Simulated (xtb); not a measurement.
C$_{7}$H$_{7}$O, charge -1, singlet, at a GFN2-xTB geometry (a state made from the parent by changing its charge).

Here is a job for xtb.
```
$ xtb mol.xyz --gfn 0 --chrg -1 --gbsa toluene --json

# file mol.xyz
15

C     -2.80440527    -0.31983126    -0.10487125
C     -1.31030712    -0.14421460    -0.03903161
C     -0.45842550    -1.24544328     0.02167452
C      0.90566386    -1.10456067     0.06658548
C      1.54906595     0.17461857     0.05274247
O      2.80199305     0.31401844     0.09373218
C      0.64213935     1.27991363    -0.01033464
C     -0.72041835     1.11651886    -0.05453417
H     -3.14599719    -1.06490403     0.61780869
H     -3.12362154    -0.65598717    -1.09763053
H     -3.31364917     0.62097561     0.10767569
H     -0.89468189    -2.24362121     0.03570709
H      1.53818816    -1.98539958     0.11611069
H      1.06624796     2.27906348    -0.02166704
H     -1.36230838     1.99571769    -0.10124677
```

Question: Give the partial charges in atom order at the level GFN0-xTB with GBSA(toluene) run with xtb.

Answer: C1 -0.35, C2 0.04, C3 -0.16, C4 -0.24, C5 0.46, O6 -0.82, C7 -0.24, C8 -0.16, H9 0.07, H10 0.07, H11 0.07, H12 0.05, H13 0.08, H14 0.08, H15 0.05

Question: What is the computed HOMO-LUMO gap (GFN0-xTB with GBSA(toluene))?

Answer: 3.39 eV

Question: Estimate the total energy that GFN0-xTB with GBSA(toluene) returns for this input.

Answer: -23.4544 Eh
